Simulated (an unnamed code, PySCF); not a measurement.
This unnamed-code input computes a CCSD(T)/cc-pVDZ energy:

Unnamed-code input:
```yaml
crystal:
  periodic: [false, false, false]
  atoms:
    - {symbol: B, position_ang: [0.87904249, 0.00241019, 0.00169960]}
    - {symbol: B, position_ang: [-0.87904249, -0.00241019, -0.00169960]}
    - {symbol: H, position_ang: [-0.00266327, 0.97413916, -0.00396112]}
    - {symbol: H, position_ang: [1.45447647, 0.00820186, 1.03912348]}
    - {symbol: H, position_ang: [1.45850688, -0.00021494, -1.03349131]}
    - {symbol: H, position_ang: [0.00266327, -0.97413916, 0.00396112]}
    - {symbol: H, position_ang: [-1.45850688, 0.00021494, 1.03349131]}
    - {symbol: H, position_ang: [-1.45447647, -0.00820186, -1.03912348]}
basis:
  gaussian:
    orbitals: cc-pVDZ
magnetization: {spin_polarized: false}
correlation: {method: ccsd_t, electrons: outside_noble_gas}
```

### Question
Write an input for the same energy in PySCF and say what it gives.

### Answer

```python
from pyscf import gto, scf, mp, cc as ccmod

mol = gto.M(
    atom='''
    B     0.87904249    0.00241019    0.00169960
    B    -0.87904249   -0.00241019   -0.00169960
    H    -0.00266327    0.97413916   -0.00396112
    H     1.45447647    0.00820186    1.03912348
    H     1.45850688   -0.00021494   -1.03349131
    H     0.00266327   -0.97413916    0.00396112
    H    -1.45850688    0.00021494    1.03349131
    H    -1.45447647   -0.00820186   -1.03912348
    ''',
    basis='cc-pvdz',
    charge=0,
    spin=0,
    verbose=4,
)

mf = scf.RHF(mol)
mf.conv_tol = 1e-10
mf.max_cycle = 100
mf.kernel()
mp2 = mp.MP2(mf, frozen=2).run()
cc = ccmod.CCSD(mf, frozen=2)
cc.max_cycle = 100
cc.kernel()
et = cc.ccsd_t()
print(f'E(CCSD(T)) = {cc.e_tot + et:.9f}')
```
It gives -53.07910 Eh, and the unnamed code -53.07910 Eh, a difference of 0.00 mEh.
